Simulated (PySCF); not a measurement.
# Finite-field polarisability of Se⁺ (selenium, charge +1)

[Ar] 3d10 4s2 4p3, high-spin 4S determinant. All numbers are calculated (PySCF 2.14, scalar relativity by spin-free X2C-1e, in aug-cc-pVDZ-DK (6s5p3d, 36 functions)). Frozen: [Ar] 3d10. Energy changes in a uniform field (μhartree):

| axis | F (au) | HF | MP2 | CCSD | CCSD(T) |
| --- | --- | --- | --- | --- | --- |
| x | 0.0037 | -98.542 | -96.451 | -96.044 | -96.181 |
| x | 0.0074 | -394.223 | -385.865 | -384.234 | -384.783 |

Q: Derive α along x at CCSD(T) from the two fields.

A: With ΔE = −αF²/2 − γF⁴/24, α = −(16 ΔE(F) − ΔE(2F))/(6F²) = 14.05 bohr³.

Q: And the mean polarisability at each level?

A: HF 14.40, MP2 14.09, CCSD 14.03, CCSD(T) 14.05 bohr³.

A double-zeta set is small for polarisabilities.
